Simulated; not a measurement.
Born–Oppenheimer molecular dynamics of C4H11NSi (17 atoms, charge 0, multiplicity 1). It starts from a relaxed structure.

Theory: RKS PBE/STO-3G.

| Property | Result |
| --- | --- |
| ensemble | NVE (velocity Verlet) |
| time step | 0.5 fs |
| steps asked | 300 |
| starting velocities drawn for | 300 K |
| seed | 161075 |

First frame:

```xyz
17
Properties=species:S:1:pos:R:3
C 0.480 -1.735 -0.923
C 0.757 -0.252 -0.657
C 2.067 0.300 -1.227
C -0.098 0.571 0.018
N -1.395 0.252 0.522
Si -2.075 1.093 1.928
H -0.355 -2.123 -0.308
H 0.223 -1.919 -1.988
H 1.378 -2.345 -0.696
H 2.191 1.369 -0.973
H 2.943 -0.255 -0.829
H 2.100 0.204 -2.333
H 0.180 1.631 0.171
H -1.607 -0.772 0.436
H -1.837 2.514 1.733
H -3.498 0.790 1.969
H -1.474 0.677 3.196
```

Problem. What does the run give?

Solution. All steps were run.

```json
{
  "steps done": "300",
  "time covered": "150 fs",
  "mean temperature over the second half": "147 K",
  "spread of the potential energy over the second half": "4.2 meV per atom",
  "mean potential energy of the second half above the start": "17.6 meV per atom"
}
```

The conserved energy stayed within 0.21 meV per atom of its start (net change 0.097 meV per atom), so the integration is sound. The temperature averaged 0.49 of the 300 K drawn at the start: a run that starts near a minimum puts about half its kinetic energy into the potential. A run of 0.15 ps of so small a system gives no equilibrium averages. Limits of this set-up: minimal basis.

Problem. What happens to the structure?

Solution. The same pairs are bonded in the first frame and the last. Pairs count as bonded within 1.25 times the sum of covalent radii (0.12 Å more for H–H). The details hang on the random start.

Problem. How do temperature and energy run in time?

Solution. 
| time (fs) | T (K) | potential energy less start (eV) | conserved less start (meV/atom) |
| --- | --- | --- | --- |
| 0.0 | 300 | 0.000 | 0.00 |
| 7.5 | 110 | 0.372 | 0.21 |
| 15.0 | 141 | 0.309 | 0.09 |
| 22.5 | 158 | 0.279 | 0.16 |
| 30.0 | 170 | 0.254 | 0.06 |
| 37.5 | 115 | 0.363 | 0.17 |
| 45.0 | 188 | 0.218 | 0.09 |
| 52.5 | 141 | 0.311 | 0.16 |
| 60.0 | 141 | 0.311 | 0.08 |
| 67.5 | 157 | 0.279 | 0.16 |
| 75.0 | 127 | 0.338 | 0.12 |
| 82.5 | 119 | 0.353 | 0.14 |
| 90.0 | 231 | 0.134 | 0.04 |
| 97.5 | 107 | 0.378 | 0.19 |
| 105.0 | 137 | 0.318 | 0.10 |
| 112.5 | 167 | 0.260 | 0.16 |
| 120.0 | 151 | 0.290 | 0.07 |
| 127.5 | 101 | 0.390 | 0.17 |
| 135.0 | 197 | 0.201 | 0.09 |
| 142.5 | 165 | 0.264 | 0.16 |
| 150.0 | 110 | 0.369 | 0.10 |

The run took 15 min on 1 thread of Arm Neoverse V1, on a shared host, peak memory 0.09 GiB.
